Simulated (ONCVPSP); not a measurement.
## Cutoff test, thulium, ONCV

| Quantity | Value |
| --- | --- |
| Element | Tm |
| Generator | ONCVPSP 4.0.1 |
| Type | optimised norm-conserving Vanderbilt (ONCV) |
| Functional | PBEsol |
| Relativity | non-relativistic |
| Frozen core | [Kr] 4d10 |
| Valence charge | 23 |
| Reference configuration | 4f12 5s2 5p6 5d1 6s2 |
| Partial waves | 5s+6s: rc 2.30 bohr, ncon 4, nbas 7, qcut 6.8 1/bohr, 3 projectors, debl 1.5 Ha; 5p: rc 1.75 bohr, ncon 3, nbas 7, qcut 9.1 1/bohr, 1 projector; 5d: rc 2.85 bohr, ncon 3, nbas 8, qcut 6.6 1/bohr, 1 projector; 4f: rc 1.00 bohr, ncon 4, nbas 8, qcut 14.1 1/bohr, 2 projectors, debl 1.1 Ha |
| Local potential | polynomial inside 0.90 bohr (lpopt 5, dvloc0 3 Ha) |
| Core correction | none |

For each optimised wave give the share of its norm inside rc, the residual kinetic energy above qcut (Ha) and the cutoffs (Ha) for errors of 10, 1, 0.1 and 0.01 mHa per electron.

```csv
wave,norm inside rc,residual KE,10 mHa,1 mHa,0.1 mHa,0.01 mHa
5s,0.972,3.3e-08,9.2,12.9,15.8,18.3
6s,0.077,2.3e-08,6.1,11.2,14.8,17.6
s projector 3,0.223,1.0e-07,10.7,14.7,17.4,19.6
5p,0.732,5.0e-08,17.9,24.4,29.5,33.6
5d,0.651,2.0e-10,7.1,9.8,12.2,14.2
4f,0.813,3.6e-03,93.0,185.7,281.3,435.5
f projector 2,0.014,1.4e-04,70.8,88.0,102.1,184.8
```

The occupied waves need 186 Ha and 281 Ha for 1 and 0.1 mHa. Note: ghosts flagged at negative energy: s at -124.9 eV, p at -15.6 eV; no localised positive-energy state flagged. A true bound ghost makes a file unfit for plane-wave use. 4 of 4 tests not solved or not reliable.

Cost: the ONCVPSP run behind this took 16 s (wall time) on one thread (processor not recorded).
